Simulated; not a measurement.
**Molecular dynamics of FGe$_{2}$H$_{5}$**

Input file:

```yaml
crystal:
  periodic: [false, false, false]
  atoms:
    - { symbol: Ge, position_ang: [0.467125, 0.103832, -0.374424] }
    - { symbol: F, position_ang: [0.296259, -0.212132, 1.632069] }
    - { symbol: H, position_ang: [1.374206, -0.077505, 0.985297] }
    - { symbol: Ge, position_ang: [-1.031176, 1.987365, -0.806264] }
    - { symbol: H, position_ang: [-2.454253, 1.675486, -0.307209] }
    - { symbol: H, position_ang: [-0.511362, 3.256532, -0.110373] }
    - { symbol: H, position_ang: [-1.080116, 2.240455, -2.326456] }
    - { symbol: H, position_ang: [-0.267882, -1.137734, -0.95944] }
basis:
  gaussian: { orbitals: def2-SVP }
hamiltonian:
  xc: pbe0
md:
  timestep: 0.5
  n_steps: 200
  ensemble: nve
  temperature: 100.0
  initial_velocities: maxwell_boltzmann
  seed: 6113
```

Run as:

```bash
$ dft run input.yaml --threads 2 --pin off --max-ram 3072MiB --backend cpu --events-out ev --progress --plain --runs-dir out
```

It starts at the highest image of a converged band. Of that band: The profile has 2 maxima (images 4, 6) with wells between them (image 5): this band takes more than one step, which may be the mechanism or a detour left from its start path. A vibrational analysis at the climbing image gives one clearly imaginary mode, 1302i cm⁻¹: a first-order saddle point.

Output, in part (one step line in 7, the closing report, with atoms numbered from 0):

```
md step     0: t =     0.00 fs  T =   100.0 K  F+E_penalty+E_count = -115799.64826483 eV  E_kin = 0.077556 eV  conserved = -115799.57070883 eV  (26 SCF iters)
md step     7: t =     3.50 fs  T =    64.5 K  F+E_penalty+E_count = -115799.62058804 eV  E_kin = 0.050053 eV  conserved = -115799.57053495 eV  (24 SCF iters)
md step    14: t =     7.00 fs  T =    61.3 K  F+E_penalty+E_count = -115799.61817378 eV  E_kin = 0.047572 eV  conserved = -115799.57060156 eV  (25 SCF iters)
md step    21: t =    10.50 fs  T =    78.6 K  F+E_penalty+E_count = -115799.63139475 eV  E_kin = 0.060939 eV  conserved = -115799.57045575 eV  (30 SCF iters)
md step    28: t =    14.00 fs  T =   242.2 K  F+E_penalty+E_count = -115799.75833681 eV  E_kin = 0.187827 eV  conserved = -115799.57050999 eV  (25 SCF iters)
md step    35: t =    17.50 fs  T =   348.7 K  F+E_penalty+E_count = -115799.84027987 eV  E_kin = 0.270404 eV  conserved = -115799.56987574 eV  (27 SCF iters)
md step    42: t =    21.00 fs  T =   592.5 K  F+E_penalty+E_count = -115800.03119138 eV  E_kin = 0.459507 eV  conserved = -115799.57168410 eV  (26 SCF iters)
md step    49: t =    24.50 fs  T =   748.9 K  F+E_penalty+E_count = -115800.15278787 eV  E_kin = 0.580809 eV  conserved = -115799.57197839 eV  (27 SCF iters)
md step    56: t =    28.00 fs  T =   806.0 K  F+E_penalty+E_count = -115800.19679895 eV  E_kin = 0.625096 eV  conserved = -115799.57170311 eV  (26 SCF iters)
md step    63: t =    31.50 fs  T =   701.9 K  F+E_penalty+E_count = -115800.11386735 eV  E_kin = 0.544387 eV  conserved = -115799.56948051 eV  (26 SCF iters)
md step    70: t =    35.00 fs  T =   733.2 K  F+E_penalty+E_count = -115800.13856318 eV  E_kin = 0.568609 eV  conserved = -115799.56995407 eV  (25 SCF iters)
md step    77: t =    38.50 fs  T =   687.5 K  F+E_penalty+E_count = -115800.10424375 eV  E_kin = 0.533233 eV  conserved = -115799.57101074 eV  (26 SCF iters)
md step    84: t =    42.00 fs  T =   742.5 K  F+E_penalty+E_count = -115800.15018164 eV  E_kin = 0.575870 eV  conserved = -115799.57431158 eV  (25 SCF iters)
md step    91: t =    45.50 fs  T =   685.2 K  F+E_penalty+E_count = -115800.10581064 eV  E_kin = 0.531426 eV  conserved = -115799.57438457 eV  (24 SCF iters)
md step    98: t =    49.00 fs  T =   550.8 K  F+E_penalty+E_count = -115799.99790809 eV  E_kin = 0.427188 eV  conserved = -115799.57071985 eV  (24 SCF iters)
md step   105: t =    52.50 fs  T =   510.7 K  F+E_penalty+E_count = -115799.96546481 eV  E_kin = 0.396047 eV  conserved = -115799.56941733 eV  (25 SCF iters)
md step   112: t =    56.00 fs  T =   467.9 K  F+E_penalty+E_count = -115799.93215490 eV  E_kin = 0.362855 eV  conserved = -115799.56929955 eV  (26 SCF iters)
md step   119: t =    59.50 fs  T =   534.5 K  F+E_penalty+E_count = -115799.98551017 eV  E_kin = 0.414501 eV  conserved = -115799.57100928 eV  (23 SCF iters)
md step   126: t =    63.00 fs  T =   539.0 K  F+E_penalty+E_count = -115799.98935952 eV  E_kin = 0.417995 eV  conserved = -115799.57136500 eV  (25 SCF iters)
md step   133: t =    66.50 fs  T =   597.3 K  F+E_penalty+E_count = -115800.03756346 eV  E_kin = 0.463243 eV  conserved = -115799.57432083 eV  (25 SCF iters)
md step   140: t =    70.00 fs  T =   596.7 K  F+E_penalty+E_count = -115800.03735393 eV  E_kin = 0.462787 eV  conserved = -115799.57456719 eV  (25 SCF iters)
md step   147: t =    73.50 fs  T =   515.2 K  F+E_penalty+E_count = -115799.97032919 eV  E_kin = 0.399544 eV  conserved = -115799.57078563 eV  (25 SCF iters)
md step   154: t =    77.00 fs  T =   538.0 K  F+E_penalty+E_count = -115799.98708008 eV  E_kin = 0.417272 eV  conserved = -115799.56980778 eV  (24 SCF iters)
md step   161: t =    80.50 fs  T =   507.9 K  F+E_penalty+E_count = -115799.96325381 eV  E_kin = 0.393945 eV  conserved = -115799.56930843 eV  (25 SCF iters)
md step   168: t =    84.00 fs  T =   551.9 K  F+E_penalty+E_count = -115799.99854262 eV  E_kin = 0.428058 eV  conserved = -115799.57048459 eV  (25 SCF iters)
md step   175: t =    87.50 fs  T =   514.9 K  F+E_penalty+E_count = -115799.97052879 eV  E_kin = 0.399366 eV  conserved = -115799.57116268 eV  (25 SCF iters)
md step   182: t =    91.00 fs  T =   542.8 K  F+E_penalty+E_count = -115799.99528189 eV  E_kin = 0.420945 eV  conserved = -115799.57433727 eV  (24 SCF iters)
md step   189: t =    94.50 fs  T =   514.7 K  F+E_penalty+E_count = -115799.97369812 eV  E_kin = 0.399218 eV  conserved = -115799.57447980 eV  (24 SCF iters)
md step   196: t =    98.00 fs  T =   402.6 K  F+E_penalty+E_count = -115799.88308108 eV  E_kin = 0.312228 eV  conserved = -115799.57085299 eV  (25 SCF iters)
md step   200: t =   100.00 fs  T =   459.7 K  F+E_penalty+E_count = -115799.92915228 eV  E_kin = 0.356544 eV  conserved = -115799.57260865 eV  (26 SCF iters)
Total energy: -115799.92917976 eV, -4255.5689053451 hartree
Atom 0 at     0.575096     0.060150    -0.676436 Å, force    -0.433289     0.437471     0.047948 eV/Å
Atom 1 at     0.162449    -0.251247     2.559148 Å, force     0.103596    -2.744005    -1.131688 eV/Å
Atom 2 at     0.118666     0.583858     2.835714 Å, force    -0.130183     2.783868     0.920121 eV/Å
Atom 3 at    -1.081113     2.021718    -0.773379 Å, force     0.757635     0.017237     0.640309 eV/Å
Atom 4 at    -2.316813     1.852279     0.159735 Å, force     0.045878    -0.098364    -0.286024 eV/Å
Atom 5 at    -0.318442     3.230110    -0.145215 Å, force    -0.209920     0.063842    -0.198044 eV/Å
Atom 6 at    -1.483835     2.388649    -2.220049 Å, force    -0.089519    -0.030120     0.089381 eV/Å
Atom 7 at    -0.598558    -0.688290    -1.430076 Å, force    -0.044197    -0.429929    -0.082003 eV/Å
Dipole moment:     0.073833     0.131320     0.173704 e Å
```

All steps were run. The conserved energy stayed within 0.49 meV per atom of its start (net change -0.24 meV per atom), so the integration is sound. The system heated up, since it started high on the potential surface and ran downhill. A run of 0.1 ps of so small a system gives no equilibrium averages. The orbitals stay closed-shell, which can raise the energy where a bond breaks towards radicals; this wasn't checked here.

The step under study would form F2–H3 and break Ge1–F2, Ge1–H3. These pairs go: F2–H3 1.26 → 0.88 Å, Ge1–F2 2.04 → 3.28 Å, Ge1–H3 1.64 → 3.58 Å. In the last frame they stand as after the step (other bonds may differ from the relaxed reactants and products). It ends as FH + Ge2H4. Pairs count as bonded within 1.25 times the sum of covalent radii (0.12 Å more for H–H).

Last frame:

```xyz
8
Properties=species:S:1:pos:R:3
Ge 0.575 0.060 -0.676
F 0.162 -0.251 2.559
H 0.119 0.584 2.836
Ge -1.081 2.022 -0.773
H -2.317 1.852 0.160
H -0.318 3.230 -0.145
H -1.484 2.389 -2.220
H -0.599 -0.688 -1.430
```

The run took 7.6 min on 2 threads of Arm Neoverse V2 (shared host), peak memory 0.24 GiB.
